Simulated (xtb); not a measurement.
xtb input (GFN1-xTB):

```bash
xtb mol.xyz --gfn 1 --sp --chrg 1 --uhf 1
```
mol.xyz:
```
4

Bi     0.00166892     0.00094253     0.19241609
F     -1.45671306    -1.09899799    -0.57354187
F     -0.22861908     1.80233288    -0.59840566
F      1.66994099    -0.71202713    -0.60255645
```

Output:

```
-----------------------------------------------------------
     |                   =====================                   |
     |                           x T B                           |
     |                   =====================                   |
     |                         S. Grimme                         |
     |          Mulliken Center for Theoretical Chemistry        |
     |                    University of Bonn                     |
      -----------------------------------------------------------

   xtb is free software: you can redistribute it and/or modify it under
   the terms of the GNU Lesser General Public License as published by
   the Free Software Foundation, either version 3 of the License, or
   (at your option) any later version.

   xtb is distributed in the hope that it will be useful,
   but WITHOUT ANY WARRANTY; without even the implied warranty of
   MERCHANTABILITY or FITNESS FOR A PARTICULAR PURPOSE.  See the
   GNU Lesser General Public License for more details.

   Cite this work as:
   * C. Bannwarth, E. Caldeweyher, S. Ehlert, A. Hansen, P. Pracht,
     J. Seibert, S. Spicher, S. Grimme, WIREs Comput. Mol. Sci., 2020, 11,
     e01493. DOI: 10.1002/wcms.1493

   for GFN2-xTB:
   * C. Bannwarth, S. Ehlert and S. Grimme., J. Chem. Theory Comput., 2019,
     15, 1652-1671. DOI: 10.1021/acs.jctc.8b01176
   for GFN1-xTB:
   * S. Grimme, C. Bannwarth, P. Shushkov, J. Chem. Theory Comput., 2017,
     13, 1989-2009. DOI: 10.1021/acs.jctc.7b00118
   for GFN0-xTB:
   * P. Pracht, E. Caldeweyher, S. Ehlert, S. Grimme, ChemRxiv, 2019, preprint.
     DOI: 10.26434/chemrxiv.8326202.v1
   for GFN-FF:
   * S. Spicher and S. Grimme, Angew. Chem. Int. Ed., 2020, 59, 15665-15673.
     DOI: 10.1002/anie.202004239

   for ALPB and GBSA implicit solvation:
   * S. Ehlert, M. Stahn, S. Spicher, S. Grimme, J. Chem. Theory Comput.,
     2021, 17, 4250-4261. DOI: 10.1021/acs.jctc.1c00471

   for ddCOSMO and CPCM-X implicit solvation:
   * M. Stahn, S. Ehlert, S. Grimme, J. Phys. Chem. A,
     2023, XX, XXXX-XXXX. DOI: 10.1021/acs.jpca.3c04382

   for DFT-D4:
   * E. Caldeweyher, C. Bannwarth and S. Grimme, J. Chem. Phys., 2017,
     147, 034112. DOI: 10.1063/1.4993215
   * E. Caldeweyher, S. Ehlert, A. Hansen, H. Neugebauer, S. Spicher,
     C. Bannwarth and S. Grimme, J. Chem. Phys., 2019, 150, 154122.
     DOI: 10.1063/1.5090222
   * E. Caldeweyher, J.-M. Mewes, S. Ehlert and S. Grimme, Phys. Chem. Chem. Phys.
     2020, 22, 8499-8512. DOI: 10.1039/D0CP00502A

   for sTDA-xTB:
   * S. Grimme and C. Bannwarth, J. Chem. Phys., 2016, 145, 054103.
     DOI: 10.1063/1.4959605

   in the mass-spec context:
   * V. Asgeirsson, C. Bauer and S. Grimme, Chem. Sci., 2017, 8, 4879.
     DOI: 10.1039/c7sc00601b
   * J. Koopman and S. Grimme, ACS Omega 2019, 4, 12, 15120-15133.
     DOI: 10.1021/acsomega.9b02011

   for metadynamics refer to:
   * S. Grimme, J. Chem. Theory Comput., 2019, 155, 2847-2862
     DOI: 10.1021/acs.jctc.9b00143

   for SPH calculations refer to:
   * S. Spicher and S. Grimme, J. Chem. Theory Comput., 2021, 17, 1701-1714
     DOI: 10.1021/acs.jctc.0c01306

   for ONIOM refer to:
   * C. Plett, A. Katbashev, S. Ehlert, S. Grimme, M. Bursch,
     Phys. Chem. Chem. Phys., 2023, 25, 17860-17868. DOI: 10.1039/D3CP02178E

   for DIPRO refer to:
   * J. Kohn, N. Gildemeister, S. Grimme, D. Fazzi, A. Hansen,
     J. Chem. Phys., 2023, just accepted.

   for PTB refer to:
   * S. Grimme, M. Mueller, A. Hansen, J. Chem. Phys., 2023, 158, 124111.
     DOI: 10.1063/5.0137838

   with help from (in alphabetical order)
   P. Atkinson, C. Bannwarth, F. Bohle, G. Brandenburg, E. Caldeweyher
   M. Checinski, S. Dohm, S. Ehlert, S. Ehrlich, I. Gerasimov, C. Hölzer
   A. Katbashev, J. Kohn, J. Koopman, C. Lavigne, S. Lehtola, F. März, M. Müller,
   F. Musil, H. Neugebauer, J. Pisarek, C. Plett, P. Pracht, F. Pultar,
   J. Seibert, P. Shushkov, S. Spicher, M. Stahn, M. Steiner, T. Strunk,
   J. Stückrath, T. Rose, and J. Unsleber

   ID    Z sym.   atoms
    1   83 Bi     1
    2    9 F      2-4

           -------------------------------------------------
          |                Calculation Setup                |
           -------------------------------------------------

           -------------------------------------------------
          |                 G F N 1 - x T B                 |
           -------------------------------------------------

        Reference                      10.1021/acs.jctc.7b00118
      * Hamiltonian:
        H0-scaling (s, p, d)           1.850000    2.250000    2.000000
        zeta-weighting                 0.000000
      * Dispersion:
        s8                             2.400000
        a1                             0.630000
        a2                             5.000000
        s9                             0.000000
      * Repulsion:
        kExp                           1.500000
        rExp                           1.000000
      * Coulomb:
        alpha                          2.000000
        third order                    atomic
        anisotropic                    false
      * Halogen bond correction:
        rad-scale                      1.300000
        damping                        0.440000

          ...................................................
          :                      SETUP                      :
          :.................................................:
          :  # basis functions                  16          :
          :  # atomic orbitals                  16          :
          :  # shells                            8          :
          :  # electrons                        25          :
          :  # halogen bonds                     0          :
          :  max. iterations                   250          :
          :  Hamiltonian                  GFN1-xTB          :
          :  restarted?                      false          :
          :  GBSA solvation                  false          :
          :  PC potential                    false          :
          :  electronic temp.          300.0000000     K    :
          :  accuracy                    1.0000000          :
          :  -> integral cutoff          0.2500000E+02      :
          :  -> integral neglect         0.1000000E-07      :
          :  -> SCF convergence          0.1000000E-05 Eh   :
          :  -> wf. convergence          0.2000000E-04 e    :
          :  Broyden damping             0.4000000          :
          :  net charge                          1          :
          :  unpaired electrons                  1          :
          ...................................................

 iter      E             dE          RMSdq      gap      omega  full diag
   1    -17.0425985 -0.170426E+02  0.441E+00    4.94       0.0  T
   2    -17.0437342 -0.113565E-02  0.333E+00    5.23       1.0  T
   3    -17.0034097  0.403245E-01  0.330E+00    4.47       1.0  T
   4    -17.0458181 -0.424084E-01  0.130E-01    5.11       1.0  T
   5    -17.0459171 -0.989785E-04  0.220E-02    5.08       2.3  T
   6    -17.0459166  0.410262E-06  0.130E-02    5.07       3.8  T
   7    -17.0459174 -0.707875E-06  0.171E-04    5.07     291.6  T
   8    -17.0459174 -0.140840E-09  0.915E-05    5.07     546.2  T

   *** convergence criteria satisfied after 8 iterations ***

         #    Occupation            Energy/Eh            Energy/eV
      -------------------------------------------------------------
         1        2.0000           -1.3645317             -37.1308
       ...           ...                  ...                  ...
         7        2.0000           -0.8252213             -22.4554
         8        2.0000           -0.8040842             -21.8802
         9        2.0000           -0.8040841             -21.8802
        10        2.0000           -0.8031758             -21.8555
        11        2.0000           -0.8030246             -21.8514
        12        2.0000           -0.8030245             -21.8514
        13        1.0000           -0.7750715             -21.0908 (HOMO)
        14                         -0.5885970             -16.0165 (LUMO)
        15                         -0.5091786             -13.8555
        16                         -0.5091785             -13.8555
      -------------------------------------------------------------
                  HL-Gap            0.1864745 Eh            5.0742 eV
             Fermi-level           -0.7351430 Eh          -20.0043 eV

 SCC (total)                   0 d,  0 h,  0 min,  0.003 sec
 SCC setup                      ...        0 min,  0.000 sec (  2.538%)
 Dispersion                     ...        0 min,  0.000 sec (  1.114%)
 classical contributions        ...        0 min,  0.000 sec (  0.600%)
 integral evaluation            ...        0 min,  0.001 sec ( 21.993%)
 iterations                     ...        0 min,  0.001 sec ( 36.026%)
 molecular gradient             ...        0 min,  0.001 sec ( 32.161%)
 printout                       ...        0 min,  0.000 sec (  5.204%)

         :::::::::::::::::::::::::::::::::::::::::::::::::::::
         ::                     SUMMARY                     ::
         :::::::::::::::::::::::::::::::::::::::::::::::::::::
         :: total energy             -17.042931103280 Eh    ::
         :: gradient norm              0.013391118769 Eh/a0 ::
         :: HOMO-LUMO gap              5.074228764000 eV    ::
         ::.................................................::
         :: SCC energy               -17.045917354586 Eh    ::
         :: -> electrostatic           0.262293453731 Eh    ::
         :: repulsion energy           0.003696574136 Eh    ::
         :: dispersion energy         -0.000710322830 Eh    ::
         :: halogen bond corr.         0.000000000000 Eh    ::
         :: add. restraining           0.000000000000 Eh    ::
         :: total charge               1.000000000184 e     ::
         :::::::::::::::::::::::::::::::::::::::::::::::::::::

           -------------------------------------------------
          |                Property Printout                |
           -------------------------------------------------

    * Orbital Energies and Occupations

         #    Occupation            Energy/Eh            Energy/eV
      -------------------------------------------------------------
         1        2.0000           -1.3645317             -37.1308
         2        2.0000           -1.0998383             -29.9281
         3        2.0000           -1.0998379             -29.9281
         4        2.0000           -1.0711185             -29.1466
         5        2.0000           -0.8326573             -22.6578
         6        2.0000           -0.8326571             -22.6578
         7        2.0000           -0.8252213             -22.4554
         8        2.0000           -0.8040842             -21.8802
         9        2.0000           -0.8040841             -21.8802
        10        2.0000           -0.8031758             -21.8555
        11        2.0000           -0.8030246             -21.8514
        12        2.0000           -0.8030245             -21.8514
        13        1.0000           -0.7750715             -21.0908 (HOMO)
        14                         -0.5885970             -16.0165 (LUMO)
        15                         -0.5091786             -13.8555
        16                         -0.5091785             -13.8555
      -------------------------------------------------------------
                  HL-Gap            0.1864745 Eh            5.0742 eV
             Fermi-level           -0.7351430 Eh          -20.0043 eV

  Mulliken/CM5 charges         n(s)   n(p)   n(d)
     1Bi    1.44457  1.59124   1.991  1.564  0.000
     2F    -0.14820 -0.19709   1.882  5.266  0.000
     3F    -0.14819 -0.19708   1.882  5.266  0.000
Note: The following floating-point exceptions are signalling: IEEE_UNDERFLOW_FLAG IEEE_DENORMAL
normal termination of xtb
     4F    -0.14819 -0.19708   1.882  5.266  0.000

Wiberg/Mayer (AO) data.
largest (>0.10) Wiberg bond orders for each atom

 ---------------------------------------------------------------------------
     #   Z sym  total        # sym  WBO       # sym  WBO       # sym  WBO
 ---------------------------------------------------------------------------
     1  83 Bi   2.303 --     3 F    0.768     4 F    0.768     2 F    0.768
     2   9 F    1.177 --     1 Bi   0.768     3 F    0.205     4 F    0.205
     3   9 F    1.177 --     1 Bi   0.768     4 F    0.205     2 F    0.205
     4   9 F    1.177 --     1 Bi   0.768     3 F    0.205     2 F    0.205
 ---------------------------------------------------------------------------

Topologies differ in total number of bonds
Writing topology from bond orders to xtbtopo.mol

 dipole moment from electron density (au)
     X       Y       Z
   0.0107   0.0061   1.2325  total (Debye):    3.133

           -------------------------------------------------
          | TOTAL ENERGY              -17.042931103280 Eh   |
          | GRADIENT NORM               0.013391118769 Eh/α |
          | HOMO-LUMO GAP               5.074228764000 eV   |
           -------------------------------------------------

------------------------------------------------------------------------
------------------------------------------------------------------------
 total:
 SCF:
```
